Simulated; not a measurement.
Program: an electronic-structure code. Geometries: PBE0-D4/def2-TZVP. ΔE: electronic, gas phase. CCSD(T)/CBS is the MP2 limit (def2-TZVPP, def2-QZVPP) plus CCSD(T) − MP2 in def2-TZVPP, frozen cores. This one scheme is used for every species. DFT in def2-TZVPP. B3LYP here is the variant with VWN-RPA as its local correlation; programs differ in this. For Ge outer-core shells are correlated without core-valence functions, which leaves a few kJ/mol of doubt a bond. Scalar relativity is left out up to krypton. One conformer a species, not always the lowest.

Reaction (ligand exchange at a Ge–Cl bond): `[CH3][GeH]([NH2])[Cl]` + NH₃ → `[CH3][GeH]([NH2])[NH2]` + HCl

```csv
level,ΔE (kcal/mol),difference from CCSD(T)/CBS
r2SCAN-D4,21.5,1.8
PBE0-D4,21.3,1.6
B3LYP-D4,21.1,1.4
ωB97X-V,20.5,0.8
ωB97M-V,20.7,1.0
B2PLYP,20.6,0.9
PBE,21.3,1.6
r2SCAN,21.5,1.8
PBE0,21.4,1.7
HF/def2-TZVPP,21.9,2.2
CCSD/def2-TZVPP,19.1,-0.6
CCSD(T)/def2-TZVPP,19.1,-0.6
MP2/def2-QZVPP,20.1,0.4
HF/CBS(def2),21.9,2.2
MP2/CBS(def2),20.4,0.7
CCSD/CBS(def2),19.8,0.1
CCSD(T)/CBS,19.7,0
```

Largest T1 diagnostic among the species: 0.010.

In def2-TZVPP, CCSD(T) changes the Hartree–Fock value by −2.8 kcal/mol (the triples alone add −0.1 kcal/mol) and MP2 changes it by −2.2 kcal/mol.

CCSD(T)/CBS has its own doubt, a few kJ/mol and more with outer-core shells, so smaller differences from it don't rank the levels.

Wall-clock times of runs on species here (2 to 12 atoms): B97M-V/def2-TZVPP single point (3 runs), 0.7 to 11 s each; CCSD(T)/def2-TZVPP single point (4 runs), 0.25 s to 3 min each. They ran on 2 to 4 threads of various AMD EPYC, Arm Neoverse and Intel Xeon processors (where recorded). Some hosts were shared, so the times are rough. The program was a development build.
